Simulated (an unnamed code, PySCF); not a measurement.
Energy difference 4 R1 + R2 → P1 + P2 + 2 P3 + P4, each structure at its B3LYP-D3(BJ)/def2-TZVP stationary point, reached from a drawn start (curvature not checked).
P1: CH4 (SMILES C), charge 0, multiplicity 1.
R1: H2 (SMILES [H][H]), charge 0, multiplicity 1.
P2: HCl (SMILES Cl), charge 0, multiplicity 1.
P3: HF (SMILES F), charge 0, multiplicity 1.
P4, SiH4 (SMILES [SiH4]) (charge 0, multiplicity 1):
```xyz
5

Si     0.00000     0.00000     0.00000
H      0.85468     0.85468     0.85468
H     -0.85468    -0.85468     0.85468
H     -0.85468     0.85468    -0.85468
H      0.85468    -0.85468    -0.85468
```
R2: CH3ClF2Si (SMILES C[Si](F)(F)Cl), charge 0, multiplicity 1.

P less R. No zero-point or thermal terms.

Cores are frozen in the correlated methods.

The values were computed with the unnamed code with Gaussian orbitals; PySCF for the D3/D4 terms. No computed number here is a measurement.

Give the reaction energy at the level B2PLYP-D4/def2-TZVPP.

319 kJ/mol

What reaction energy does SCS-MP2/cc-pV(Q+d)Z give?

326 kJ/mol

What is the computed reaction energy (BLYP-D4/def2-TZVPP)?

323 kJ/mol
